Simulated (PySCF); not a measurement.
Highest harmonic wavenumber (cm⁻¹) of eight silicon and germanium compounds: PBE-D3(BJ) beside ωB97X-D3(BJ), computed with PySCF for isolated molecules in the bases named; differences from unrounded values. The eight are the first of their class met in an unordered collection, after screening for sound electronic states; none was chosen by its value. Each level has its own optimised geometry.

```csv
molecule,basis,ωB97X-D3(BJ),PBE-D3(BJ),difference
"CH6FNOSi2, SMILES F[Si@@H]1CN[SiH2]O1",def2-SVP,3669,[?],[?]
"C2H6F2Si, SMILES C[Si@H](F)CF",def2-SVP,3176,[?],[?]
"C3H9NOSi, SMILES C/C=C/[Si@@H](N)O",def2-SVP,3936,3756,-180
"Ge(Cl)(SH)3 (ClGeH3S3), SMILES [SH][Ge]([Cl])([SH])[SH]",def2-SVP,2760,[?],[?]
"3-silylpropylsilane (C3H12Si2), SMILES [SiH3]CCC[SiH3]",def2-SVP,3125,3022,-103
"C4H12OSi, SMILES CC[Si@@H](OC)C",def2-SVP,3170,3077,-93
"C2H9FSi3, SMILES [Si]1([SiH2]C[SiH2]1)(F)C",def2-SVP,3176,3080,-96
"C2H5NO2Si, SMILES O[Si@@H]1C=NCO1",def2-SVP,3932,3757,-175
```

Question: Complete the blanks. (The exact figures need the calculation; the answer reports its results.)

Answer: 
- Ge(Cl)(SH)3 (ClGeH3S3), SMILES [SH][Ge]([Cl])([SH])[SH], PBE-D3(BJ): 2612
- Ge(Cl)(SH)3 (ClGeH3S3), SMILES [SH][Ge]([Cl])([SH])[SH], difference: -148
- C2H6F2Si, SMILES C[Si@H](F)CF, PBE-D3(BJ): 3082
- C2H6F2Si, SMILES C[Si@H](F)CF, difference: -95
- CH6FNOSi2, SMILES F[Si@@H]1CN[SiH2]O1, PBE-D3(BJ): 3534
- CH6FNOSi2, SMILES F[Si@@H]1CN[SiH2]O1, difference: -135

PBE-D3(BJ) lies below ωB97X-D3(BJ) in 8 and above it in 0 of the eight; the mean signed difference is -128 and the largest -180 cm⁻¹.
